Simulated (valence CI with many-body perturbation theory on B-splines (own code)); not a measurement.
**At LIII: what the settings do**

Computed by relativistic CI+MBPT: five valence electrons over a frozen Dirac-Fock core [Ar] 3d10, radial functions for each j: 6 s, 6 p, 5 d, 3 f, 1 g, with the one-electron correlation potential Σ1 (screened to all orders), the two-electron term Σ2, the three-electron term Σ3, Breit, model QED; selected single and double excitations, second order for the rest, scaled by the run's own slope (own B-spline code, finite nucleus).

No measured spectrum was set against this ion. As an estimate, large intervals hold to a few tenths of a per cent, small ones and those within an open d or f shell to about a per cent. Among the levels kept, up to 380 cm⁻¹ of a level comes from second order outside the variational space, and about a tenth of that is noise between levels of different J, which matters for small intervals.

The reference run has the lowest level (4s^2 4p1/2^2 4p3/2) J=3/2 and an ionisation energy of 3044.60 eV. Its largest variational space holds 10000 state functions.

Levels are named by their leading jj configuration (3d3/2^4 stands for four electrons in 3d with j = 3/2), which in mixed levels can hold well under half, so a name can repeat and another be missing. Letters in brackets count levels of one name in rising energy.

Changed runs:
A. orbitals per symmetry with explicit Σ2 and valence Breit (the others get mean screening factors) 5 → 3
B. size limit of the variational space 10000 → 3000; second order for the rest on → off; factor on the speed of light 1 → 100; QED terms on → off
C. logarithmic knot step 0.27 → 0.2
D. box radius (bohr) 2.1624 → 0.63 (bad on purpose)

Excitation energies of the reference run in cm⁻¹, and shifts in cm⁻¹:

```tsv
Level	Reference	A	C
(4s^2 4p1/2 4p3/2^2) J=3/2	1560410	+27	-0.4
(4s^2 4p1/2^2 4d3/2) J=3/2	1564360	-15	+2.1
(4s^2 4p1/2 4p3/2^2) J=5/2	1613660	+26	-0.3
(4s^2 4p1/2 4p3/2^2) J=1/2	1681720	+46	-0.4
(4s^2 4p1/2^2 4d5/2) J=5/2	1971490	+10	+2.3
(4s 4p1/2^2 4p3/2^2) J=5/2	2595800	+4.2	+6.9
(4s 4p1/2^2 4p3/2^2) J=1/2	2744180	+29	+6.8
(4s 4p1/2^2 4p3/2^2) J=3/2	2760140	+20	+6.7
(4s^2 4p1/2 4p3/2 4d3/2) J=5/2 [a]	3115380	+1.8	+1.7
(4s^2 4p1/2 4p3/2 4d3/2) J=3/2 [a]	3122310	+7.3	+1.8
(4s^2 4p1/2 4p3/2 4d3/2) J=1/2 [a]	3123250	+10	+1.7
(4s^2 4p1/2 4p3/2 4d3/2) J=7/2	3170560	+2.5	+1.8
Ionisation energy (eV)	3044.60	+0.021	+0.00099
```

Run B ends with another lowest level, (4s^2 4p1/2 4p3/2^2) J=3/2, and an ionisation energy of 3002.35 eV.

Run D: It gave no result. The program said: "need at least one array to concatenate".

Cost: 5 timed runs behind this (1 unconverged or failed) lasted 11 to 33 s of wall time each (median 26 s), on one thread of Intel Xeon 6975P-C (Granite Rapids). The hosts were shared, so the times are rough.
